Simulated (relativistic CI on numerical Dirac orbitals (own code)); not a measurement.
**Fm2+ (5f12) in a crystal field**

Calculated by Dirac-Coulomb-Breit CI, KLI orbitals optimised for each configuration, model QED, valence Slater integrals scaled by 0.7, one configuration in a parametric crystal field (own radial code).

Field parameters in Wybourne normalisation; cubic f-shell fields have B⁴₄ = √(5/14) B⁴₀ and B⁶₄ = −√(7/2) B⁶₀. The field is a parameter set, without covalency.

S is read from ⟨S²⟩ = S(S + 1).

Powder χT (cm³ K mol⁻¹) by Van Vleck's formula, with temperature-independent terms:

```csv
Field,2 K,5 K,10 K,20 K,50 K,100 K,200 K,300 K
"C2v, B20 = 700, B22 = 500, B40 = -830, B42 = 600, B44 = -580, B60 = 420, B62 = 130, B64 = -860, B66 = 120 cm⁻¹",1.25,2.95,4.5,5.36,5.85,6.19,6.61,6.81
"D3d, B20 = -310, B40 = -1010, B43 = 590, B60 = 980, B63 = -370, B66 = 210 cm⁻¹",2.89,4.59,5.13,5.35,5.64,6.04,6.61,6.85
"D4h, B20 = 1530, B40 = -890, B44 = 2080, B60 = 530, B64 = -10 cm⁻¹",0.449,1.12,2.22,3.91,5.54,6.02,6.34,6.54
"Oh, B40 = 2550, B60 = 700 cm⁻¹",0.102,0.256,0.512,1.02,2.54,4.51,6,6.43
"Oh, B40 = -1200, B60 = 1250 cm⁻¹",0.0725,0.181,0.363,0.725,1.81,3.45,5.25,6
"Oh, B40 = -2020, B60 = 150 cm⁻¹",1.21,2.93,4.61,5.62,6.15,6.39,6.67,6.83
```

Question: For D4h, B20 = 1530, B40 = -890, B44 = 2080, B60 = 530, B64 = -10 cm⁻¹: what effective moment follows at 300 K?

Answer: μ_eff = √(8χT) = 7.23 μB. The LS value g√(J(J + 1)) of the free ion's 3H_6 level is 7.56 μB.
